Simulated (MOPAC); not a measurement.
MOPAC input (PM6):

```
PM6 FORCE THERMO(298,298) PRECISE LET GEO-OK AUX(PRECISION=9) THREADS=1
Hg2

Hg    0.00000000 1    0.00000000 1   -2.76726727 1
Hg    0.00000000 1    0.00000000 1    2.76726727 1
```

From the output:

```
    Hg    2   0.013219   0.013219

          HEAT OF FORMATION =      29.189998 KCALS/MOLE

          ZERO POINT ENERGY       0.021 KCAL/MOL

           NORMAL COORDINATE ANALYSIS (Total motion = 1 Angstrom)

   Root No.       1

                 1 Sig

                  15.0

           1    0.5000
           2   -0.0000
           3   -0.0000
           4   -0.5000
           5   -0.0000
           6    0.0000

           MASS-WEIGHTED COORDINATE ANALYSIS (NORMAL COORDINATES)

   Root No.       1

                 1 Sig

                  15.0

           1    0.7071
           2   -0.0000
           3   -0.0000
           4   -0.7071
           5   -0.0000
           6    0.0000

          DESCRIPTION OF VIBRATIONS

 VIBRATION   1
 FREQ.       14.96
 TRANSITION DIPOLE   0.0000
 TRAVEL (Ang.)       0.2120
 REDUCED MASS      100.2950
 EFFECTIVE MASS    200.5896
 FORCE CONSTANT      0.0132

      SYMMETRY NUMBER FOR POINT-GROUP D*h =  2

          SYSTEM IS A GROUND STATE

 Hg2

          MOLECULE IS LINEAR

          THERE ARE  1 GENUINE VIBRATIONS IN THIS SYSTEM
          THIS THERMODYNAMICS CALCULATION IS LIMITED TO
          MOLECULES WHICH HAVE NO INTERNAL ROTATIONS

                    CALCULATED THERMODYNAMIC PROPERTIES
                                          *
   TEMP. (K)   PARTITION FUNCTION   H.O.F.    ENTHALPY  HEAT CAPACITY ENTROPY
                                   KCAL/MOL   CAL/MOLE    CAL/K/MOL  CAL/K/MOL

 298.00  VIB.     0.1435D+02                   571.0628     1.9863     7.2103
         ROT.     0.1887D+05                   592.1869     1.9872    21.5522
         INT.     0.2709D+06                  1163.2497     3.9735    28.7625
         TRA.     0.7768D+28                  1480.4672     4.9680    43.8569
         TOT.                       29.190    2643.7168     8.9416    72.6194

   *: NOTE: HEATS OF FORMATION ARE RELATIVE TO THE
            ELEMENTS IN THEIR STANDARD STATE AT 298K
              (=  Standard Enthalpy of Formation).

            Hvib:  Zero-point energy is not included.
                   frequencies of less than zero cm-1 are not included.
            Hrot = (3/2)RT
            Htra = (3/2)RT + pV = (5/2)RT

            Heat capacity is Cp, not Cv

          For more information, see: HTTP://OpenMOPAC.net/Manual/thermochemistry.html

           FORCE CONSTANT IN CARTESIAN COORDINATES (Millidynes/A)

    ATOM   CHEMICAL       X               Y               Z
   NUMBER   SYMBOL  FORCE CONSTANT  FORCE CONSTANT  FORCE CONSTANT

      1      Hg        0.013219        0.000032        0.000032
      2      Hg        0.013219        0.000032        0.000032

 **********************
 *                    *
 * JOB ENDED NORMALLY *
 *                    *
 **********************

 == MOPAC DONE ==
```
